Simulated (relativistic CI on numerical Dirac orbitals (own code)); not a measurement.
Ac³⁰⁺: sensitivity of the levels to the model

Base calculation: Dirac-Coulomb-Breit CI, KLI orbitals optimised for each configuration, model QED (radiative potential, 1s self-energy scaled to tabulated hydrogen-like ionisation energies), unscaled Slater integrals.

Configurations in the expansion (outside the closed core [Ar] 3d10): 4s²4p⁶4d¹⁰4f¹³, 4s²4p⁶4d¹⁰4f¹²5s, 4s²4p⁶4d⁹4f¹⁴, 4s²4p⁶4d¹⁰4f¹¹5s², 4s²4p⁶4d¹⁰4f¹²5p, 4s²4p⁶4d¹⁰4f¹¹5s5p, 4s²4p⁶4d¹⁰4f¹¹5p², 4s²4p⁶4d¹⁰4f¹²5d, 4s²4p⁶4d¹⁰4f¹¹5s5d, 4s²4p⁵4d¹⁰4f¹⁴, 4s²4p⁶4d⁹4f¹²5s², 4s²4p⁶4d¹⁰4f¹¹5p5d, 4s²4p⁶4d⁹4f¹³5s, 4s²4p⁶4d¹⁰4f¹²5f, 4s²4p⁶4d⁹4f¹²5s5p, 4s²4p⁶4d¹⁰4f¹²6s, 4s²4p⁶4d¹⁰4f¹¹5d², 4s4p⁶4d¹⁰4f¹⁴, 4s²4p⁶4d⁹4f¹³5p, 4s²4p⁶4d¹⁰4f¹²6p, 4s²4p⁶4d⁸4f¹⁴5s, 4s²4p⁶4d¹⁰4f¹²5g, 4s²4p⁶4d⁹4f¹²5p², 4s²4p⁶4d¹⁰4f¹²6d, 4s²4p⁶4d⁸4f¹⁴5p, 4s²4p⁵4d¹⁰4f¹²5s², 4s²4p⁶4d⁸4f¹³5s², 4s²4p⁶4d⁹4f¹³5d, 4s²4p⁶4d¹⁰4f¹²7s, 4s²4p⁶4d⁸4f¹⁴5d, 4s²4p⁵4d¹⁰4f¹³5s, 4s²4p⁵4d⁹4f¹⁴5s, 4s²4p⁶4d⁹4f¹³6s. Levels of other configurations are missing.

Variants: (1) valence Slater integrals scaled by 0.9; (2) configuration mixing switched off. Shifts of the energy above 4s²4p⁶4d¹⁰4f¹³ ²F°7/2, in cm⁻¹, for the lowest level and the first level of each name with at least 55 % of one term (blank where a level changes its place among those of its configuration and J or its character, or is not in the variant):

```csv
Level,Base,Δ(1),Δ(2)
4s²4p⁶4d¹⁰4f¹³ ²F°7/2,0,0,0
4s²4p⁶4d¹⁰4f¹³ ²F°5/2,74130,-69,-12
4s²4p⁶4d¹⁰4f¹²5s ⁴H13/2,1068784,+3689,+1489
4s²4p⁶4d¹⁰4f¹²5s ²H11/2,1080628,+2572,+1670
4s²4p⁶4d¹⁰4f¹²5s ⁴F9/2,1082902,+2257,+3141
4s²4p⁶4d¹⁰4f¹²5s ⁴H9/2,1143843,+3548,+1844
4s²4p⁶4d¹⁰4f¹²5s ⁴H11/2,1145044,+3154,+1282
4s²4p⁶4d¹⁰4f¹²5s ⁴F7/2,1154865,+2607,+2980
4s²4p⁶4d¹⁰4f¹²5s ⁴F5/2,1163450,+1595,+3171
4s²4p⁶4d¹⁰4f¹²5s ²F7/2,1165286,+1463,+2607
4s²4p⁶4d¹⁰4f¹²5s ⁴P1/2,1189087,-6316,+7323
4s²4p⁶4d¹⁰4f¹²5s ⁴P5/2,1198367,-1530,+4354
4s²4p⁶4d¹⁰4f¹²5s ²I13/2,1213612,-3922,+1826
4s²4p⁶4d¹⁰4f¹²5s ²I11/2,1214039,-3849,+2279
```

At this charge energies of transitions that change n are usually good to better than 1 %, and those within a shell (Δn = 0) to a few per cent.

Ionisation energy from the two ground configurations alone: base 1142.9 eV; valence Slater integrals scaled by 0.9 1143.25 eV. The NIST ASD value (theoretical) is 1100 eV. The gap of more than 2 % comes from missing correlation, or from a tabulated value that is itself an estimate.

LS names give the leading component of a level, which can be under half, so a name can repeat, a term be missing and a line seem to break the LS rules.

Timing: 3 timed runs behind this took 14 to 15 s of wall time each, on one thread (processor not recorded).
